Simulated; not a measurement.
`C[O][In]([CH3])[SH]` + `NC[O][InH2]` → `C[O][In]([NH2])[SH]` + `CC[O][InH2]`  (redistribution)

Program: an electronic-structure code. Geometries: PBE0-D4/def2-TZVP. ΔE: electronic, gas phase. CCSD(T)/CBS is the MP2 limit (def2-TZVPP, def2-QZVPP) plus CCSD(T) − MP2 in def2-TZVPP, frozen cores. Functionals use def2-TZVPP. def2 core potentials past Kr. For In outer-core shells are correlated without core-valence functions, which leaves a few kJ/mol of doubt a bond. Each species was taken in one conformer, which may not be the lowest.

**Question.** Is it downhill or uphill in electronic energy at CCSD(T)/CBS, and by how much? (Best estimate.)

**Answer.** The calculation gave: Downhill: ΔE = -24.0 kJ/mol.

**Question.** What do these levels give: ωB97M-V, HF/def2-TZVPP, SCS-MP2/def2-TZVPP, CCSD(T)/def2-TZVPP, MP2/def2-QZVPP, SCS-MP2/def2-QZVPP? (An estimate is asked.)

**Answer.** Computed: ωB97M-V -17.1, HF/def2-TZVPP -19.2, SCS-MP2/def2-TZVPP -19.9, CCSD(T)/def2-TZVPP -18.0, MP2/def2-QZVPP -22.4, SCS-MP2/def2-QZVPP -23.5 kJ/mol.

Largest T1 diagnostic among the species: 0.016.

The D4 term adds −3.7 kJ/mol with B3LYP and −1.9 kJ/mol with PBE0; it sums over pairs of atoms, weighted by their polarisabilities, and B3LYP, whose exchange is more repulsive, gets the larger term.

B3LYP here is the variant with VWN-RPA as its local correlation; programs differ in this.

Wall-clock times of runs on species here: PBE0-D4/def2-TZVP vibrational analysis (3 runs), 90 s to 6.7 min each. They ran on 2 to 4 threads of AMD EPYC 7R13 (where recorded), plus one NVIDIA H100 GPU for one of the runs. Some shared hosts and GPUs; development build.
